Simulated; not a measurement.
CH7BOSi (`BOC[SiH3]`) at its PBE0-D4/def2-TZVP geometry, where that method's forces vanish. Total charge 0; spin multiplicity 1.

```xyz
11

B     1.8072    0.1923   -1.0314
O     1.1276    0.3491    0.1132
C    -0.2532    0.6959    0.1357
Si   -1.2774   -0.7297    0.8446
H     2.9584   -0.1176   -0.9361
H     1.2586    0.3638   -2.0885
H    -0.3671    1.5855    0.7627
H    -0.6014    0.9534   -0.8717
H    -1.1236   -1.9256   -0.0235
H    -0.8235   -1.0529    2.2204
H    -2.7055   -0.3143    0.8745
```

What forces (eV/Å) does PBE-D4/def2-TZVPP give on these atoms? (Best estimate.)

Computed: 
```
B1   0.199 -0.052 -0.330
O2   0.271 -0.057  0.388
C3  -0.276  0.034  0.024
Si4 -0.047 -0.037  0.023
H5   0.123 -0.034  0.031
H6  -0.067  0.022 -0.115
H7  -0.033  0.182  0.135
H8  -0.088  0.059 -0.217
H9   0.016 -0.120 -0.085
H10  0.046 -0.036  0.141
H11 -0.144  0.039  0.005
```

Wall times of runs on this molecule (11 atoms): PBE-D4/def2-TZVPP single point, 3.5 s; PBE0-D4/def2-TZVP vibrational analysis, 2.8 min. They ran on 2 threads of Arm Neoverse V1. The hosts were shared, and the program was a development build.
